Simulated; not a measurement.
Computed with an electronic-structure code on PBE0-D4/def2-TZVP structures; ΔE is electronic, products minus reactants. CBS: MP2 limit from def2 TZ/QZ plus the TZ coupled-cluster correction, frozen cores. This one scheme is used for every species. Functionals use def2-TZVPP. One conformer a species, not always the lowest.

`C[SiH2]O[SiH2]Cl` → `C[SiH2]O` + `[SiH]Cl`  (silylene formation by 1,1-elimination)

| species | CAM-B3LYP-D4 energy (Eh) |
| --- | --- |
| `C[SiH2]O[SiH2]Cl` | -1156.95607 |
| `C[SiH2]O` | -406.50806 |
| `[SiH]Cl` | -750.32329 |

Work out ΔE.

ΔE = (-406.50806) + (-750.32329) − (-1156.95607) = 0.12472 Eh = +327.5 kJ/mol. CCSD(T)/CBS gives +321.2 kJ/mol.

Largest T1 diagnostic among the species: 0.013.

From r2SCAN to r2SCAN0 (25 % exact exchange), in def2-TZVPP and without D4, ΔE moves by +6.0 kJ/mol. Leaving LDA and LC-ωPBE aside and taking each functional with its dispersion term where it has one, the values, not all of them listed here, spread over 43.3 kJ/mol, from BLYP-D4 to r2SCAN0-D4. LDA lies +35.6 kJ/mol from PBE without D4.

Wall-clock times of runs on species here (3 to 12 atoms): PBE0-D4/def2-TZVPP single point (3 runs), 0.91 to 7.5 s each; PBE0-D4/def2-TZVP vibrational analysis (3 runs), 11 s to 5.6 min each. They ran on 2 to 4 threads of Arm Neoverse N1 (where recorded). Some hosts were shared, and the program was a development build.
